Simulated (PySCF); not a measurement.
H7N3OSi, SMILES N[Si](N)(N)O. Atoms are numbered in the order given.

```xyz
12

N     -1.0737     1.2537    -0.4792
Si    -0.0141    -0.0088     0.0029
N      1.5604     0.5736     0.4424
N      0.0389    -1.0920    -1.3405
O     -0.6005    -0.7632     1.3783
H     -1.4994     1.9020     0.1720
H     -1.1058     1.5804    -1.4374
H      1.9911     1.2955    -0.1275
H      2.2654    -0.0675     0.7956
H     -0.8210    -1.5561    -1.6210
H      0.8219    -1.7352    -1.4082
H     -0.3315    -0.3372     2.2007
```

Geometry: B3LYP-D3(BJ)/def2-SVP. Other conformers were not sampled.

All values below come from PBE/def2-TZVP (PySCF).

ESP charges are fitted to the potential on shells at 1.4 to 2.0 van der Waals radii. Atomic charges (e):

```csv
atom,Mulliken,ESP fit,meta-Löwdin,Löwdin,IAO
N1,-0.57,-1.08,…,-0.23,-0.87
Si2,0.56,1.32,1.25,-0.27,1.45
N3,-0.58,-1.21,…,-0.25,-0.88
N4,-0.57,-1.09,…,-0.24,-0.87
O5,-0.48,-0.77,-0.76,-0.11,-0.80
H6,0.22,0.38,…,0.15,0.27
H7,0.23,0.40,…,0.16,0.27
H8,0.22,0.42,…,0.15,0.27
H9,0.22,0.41,…,0.15,0.26
H10,0.23,0.41,…,0.16,0.27
H11,0.22,0.37,…,0.15,0.27
H12,0.31,0.44,…,0.17,0.36
```

### Question
Complete the blanks. (An estimate is asked for; the answer gives what the named calculation found.)

### Answer

- N1, meta-Löwdin: -0.75
- N3, meta-Löwdin: -0.76
- N4, meta-Löwdin: -0.75
- H6, meta-Löwdin: 0.24
- H7, meta-Löwdin: 0.24
- H8, meta-Löwdin: 0.24
- H9, meta-Löwdin: 0.23
- H10, meta-Löwdin: 0.24
- H11, meta-Löwdin: 0.23
- H12, meta-Löwdin: 0.34

### Question
Give the Mayer and Wiberg (Löwdin basis) orders of the bonds. (Estimate from the structure and the level; the computed values follow.)

### Answer

```json
[
 {"bond": "N1–Si2", "Mayer": "1.17", "Wiberg": "1.50"},
 {"bond": "Si2–N3", "Mayer": "1.15", "Wiberg": "1.47"},
 {"bond": "Si2–N4", "Mayer": "1.18", "Wiberg": "1.49"},
 {"bond": "Si2–O5", "Mayer": "1.22", "Wiberg": "1.61"},
 {"bond": "N1–H6", "Mayer": "0.92", "Wiberg": "0.96"},
 {"bond": "N1–H7", "Mayer": "0.92", "Wiberg": "0.96"},
 {"bond": "N3–H8", "Mayer": "0.92", "Wiberg": "0.96"},
 {"bond": "N3–H9", "Mayer": "0.92", "Wiberg": "0.96"},
 {"bond": "N4–H10", "Mayer": "0.92", "Wiberg": "0.95"},
 {"bond": "N4–H11", "Mayer": "0.92", "Wiberg": "0.95"},
 {"bond": "O5–H12", "Mayer": "0.88", "Wiberg": "1.02"}
]
```
